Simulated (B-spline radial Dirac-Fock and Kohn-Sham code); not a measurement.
Level of theory: multi-electron Dirac-Fock with separately optimised hole states, Breit and Lamb-shift corrections added in first order; a radial finite-basis atomic code. No correlation.

Question: Identify the element and charge state from the binding energies below (tabulated ground configuration; the least bound level is included).

```
level  binding energy (eV)
    K              84397.4
   L1              20530.4
 L2,3              19092.3
```

Answer: Ir⁷¹⁺: Z = 77 with 6 electrons, [He] 2s2 2p2. The hydrogen-like estimate √(E/Ry) = 78.8 for the K level lies 1.8 above Z (screening lowers it, relativity raises it); the outermost level, at 19092.3 eV, points to the charge.

Question: An atom or ion in its tabulated ground configuration has these computed binding energies (the last is its least bound level). Which is it?

| level | binding energy (eV) |
| --- | --- |
| L3 | 27573.2 |
| M1 | 11356.6 |
| M3 | 8504.7 |
| M4 | 7743.2 |
| M5 | 7335.1 |
| N5 | 2823.4 |
| O4,5 | 1477.2 |

Answer: Ds⁴¹⁺: Z = 110 with 69 electrons, [Xe] 4f14 5d1.

Question: Identify the element and charge state from the binding energies below (tabulated ground configuration; the least bound level is included).

| level | binding energy (eV) |
| --- | --- |
| K | 126412.7 |
| L1 | 29779.5 |
| L2 | 29035.3 |
| L3 | 24942.7 |
| M1 | 11995.4 |
| M2,3 | 11011.3 |

Answer: Np⁷⁹⁺: Z = 93 with 14 electrons, [Ne] 3s2 3p2. The hydrogen-like estimate √(E/Ry) = 96.4 for the K level lies 3.4 above Z (screening lowers it, relativity raises it); the outermost level, at 11011.3 eV, points to the charge.

Question: Identify the element and charge state from the binding energies below (tabulated ground configuration; the least bound level is included).

```tsv
level	binding energy (eV)
1s	1580.7
2s	284.2
2p	265.8
```

Answer: Mg⁷⁺: Z = 12 with 5 electrons, [He] 2s2 2p1. The hydrogen-like estimate √(E/Ry) = 10.8 for the K level lies 1.2 below Z; the outermost level, at 265.8 eV, points to the charge.
